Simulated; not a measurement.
Reactions of AlBF2H2S, SMILES `B[S][Al]([F])[F]`.

Calculated with an electronic-structure code (gas phase, PBE0-D4/def2-TZVP geometries, no zero-point term in ΔE). CCSD(T)/CBS is the MP2 limit (def2-TZVPP, def2-QZVPP) plus CCSD(T) − MP2 in def2-TZVPP, frozen cores. This one scheme is used for every species. DFT in def2-TZVPP. For Ga outer-core shells are correlated without core-valence functions, which leaves a few kJ/mol of doubt a bond. Scalar relativity is left out up to krypton. One conformer a species, not always the lowest. Close contacts that the SMILES don't draw, and that count in the energies: H···Al 1.92 Å in `B[S][Al]([F])[F]`.

| reaction | ωB97M-V (kJ/mol) | HF/CBS(def2) (kJ/mol) | PBE-D4 (kJ/mol) |
| --- | --- | --- | --- |
| `B[S][Al]([F])[F]` + `[OH][AlH][CH2]S` → `B[O][AlH][CH2]S` + `[F][Al]([F])[SH]` | -47 | -88 | -33 |
| `B[S][Al]([F])[F]` + `[SiH3][GaH][SH]` → `B[S][GaH][SiH3]` + `[F][Al]([F])[SH]` | 12 | -6 | 17 |
| `B[S][Al]([F])[F]` + `N=C=N` → `BN=C=N` + `[F][Al]([F])[SH]` | -22 | -54 | -19 |
| `B[S][Al]([F])[F]` + `COCN` → `BNCOC` + `[F][Al]([F])[SH]` | -52 | -77 | -43 |
| `B[S][Al]([F])[F]` + ethylene → `C=[CH][Al]([F])[F]` + `BS` | 89 | 74 | 91 |
| `B[S][Al]([F])[F]` + `CC(C)N` → `CC(C)[NH][Al]([F])[F]` + `BS` | 14 | 0 | 22 |
| `B[S][Al]([F])[F]` + silanol → `[F][Al]([F])[O][SiH3]` + `BS` | -48 | -87 | -33 |
| `B[S][Al]([F])[F]` + `C=C=CN` → `BNC=C=C` + `[F][Al]([F])[SH]` | -61 | -84 | -52 |

(1) Give the CCSD(T)/CBS values in the same order. (An estimate is asked.)

Largest T1 diagnostic: 0.017, for `N=C=N`.

Answers

(1) Computed: -42, 14, -17, -48, 95, 19, -47, -57 kJ/mol.

Wall-clock times of runs on species here (5 to 15 atoms): PBE-D4/def2-TZVPP single point (19 runs), 0.65 to 5.5 s each on 2 to 4 threads, plus one NVIDIA H100 GPU for one of the runs; PBE0-D4/def2-TZVP vibrational analysis (15 runs), 8 s to 3.3 min each on 2 to 4 threads, plus one NVIDIA H100 GPU for one of the runs. They ran on various AMD EPYC, Arm Neoverse and Intel Xeon processors (where recorded). Some hosts and some GPUs were shared, and the program was a development build.
